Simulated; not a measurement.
Starting geometry of a relaxation: HfCl3(OH) (intended: SMILES [OH][Hf]([Cl])([Cl])[Cl]), flat 2D drawing taken as the geometry.

```xyz
6

Hf     0.4478     0.0984     0.0000
Cl     2.3027     1.1693     0.0000
Cl     1.5187    -1.7564     0.0000
Cl    -0.6230     1.9532     0.0000
O     -1.4070    -0.9725     0.0000
H     -2.2392    -0.4920     0.0000
```
Charge 0, spin multiplicity 1.

Calculation: PBE0/def2-TZVP with def2 ECPs, restricted as run.

After 11 energy evaluations the energy has fallen by 50.4 kcal/mol and the intended bonds are there. The end point (Cs): first-order saddle, 130i cm⁻¹. The lowest imaginary mode moves mainly H6, O5. The symmetry of the start probably held the run here.
Followed downhill from there, the structure relaxes by a further 50.0 kcal/mol and now the bonds are those of the previous point (now against before: Cl–Hf 2.34 against 2.38/2.39 Å; sorted bond angles differing by up to 70°). The end point (C3v): minimum.

Final geometry:
```xyz
6

Hf     0.3259     0.1426    -0.1436
Cl     1.8327     0.9659     1.4439
Cl     1.3252    -1.5854    -1.3615
Cl    -0.3164     1.8628    -1.5915
O     -1.1977    -0.5239     0.7378
H     -1.9696    -0.8620     1.1822
```

Spin–orbit coupling is left out, which matters for heavy atoms. Bonds are judged by distance (1.2 times the sum of covalent radii, 1.32 for bridging hydrogen, 1.5 where pieces are held stiffly; atoms across a flat four-ring of two O, N, S or halogen bridges, and doubly bridged s-block atoms, are not joined).
